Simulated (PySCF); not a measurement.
What settings do to a single point of [OsO2(OH)2]2+

The sound run of [OsO2(OH)2]2+ (singlet) uses PySCF 2.14.0, RKS PBE, Os def2-SVP with ECP60, O def2-SVP, H def2-SVP; non-relativistic Hamiltonian with scalar-relativistic core potentials where named; density fitting; no spin-orbit coupling, grid (50, 194), threshold 1e-8 Eh and 55 cycles, at the relaxed geometry:

```xyz
7

Os    0.0000    0.0000   -0.1426
O     0.9363    0.9660    0.8624
O    -0.9363   -0.9660    0.8624
O     1.1107   -0.9647   -1.1606
H     1.3787   -1.9127   -1.4016
O    -1.1107    0.9647   -1.1606
H    -1.3787    1.9127   -1.4016
```

There Os1 has a Mulliken charge of 1.54 e and the dipole about the centre of mass is 3.56 D. Each run below changes one thing and starts from free metal ions and neutral atoms unless it says otherwise; with 55 cycles, smearing, a level shift and second-order steps follow where DIIS fails, and their cycles count. Energy shifts count from the sound run.

| change | outcome | cycles | energy shift (eV) | largest force component (eV/Å) | charge on Os1 (e) | dipole about the centre of mass (D) |
| --- | --- | --- | --- | --- | --- | --- |
| all coordinates × 0.94 | converged | 11 | 1.51 | 4.85 | 1.60 | 3.40 |
| grid (15, 26) | converged | 12 | 1.76 | 1.52 | 1.52 | 3.53 |
| cycle limit 3 | not converged | 3 | – | – | – | – |

(1) How does the run with this change end: threshold 1e-05?

Unsound on purpose, so not properties of the compound: grid (15, 26).

Forces carry noise of the integration grid, about 0.01 to 0.03 eV/Å.

Answers

(1) outcome converged, cycles 10, energy shift (eV) 0.0001, largest force component (eV/Å) 0.01, charge on Os1 (e) 1.54, dipole about the centre of mass (D) 3.54.

Timing: 6 timed runs behind this (inputs of 7 atoms; 1 unconverged or failed) lasted 0.8 to 67 s of wall time each (median 4.1 s), on 2 threads of Arm Neoverse V1. The hosts were shared, so the times are rough.
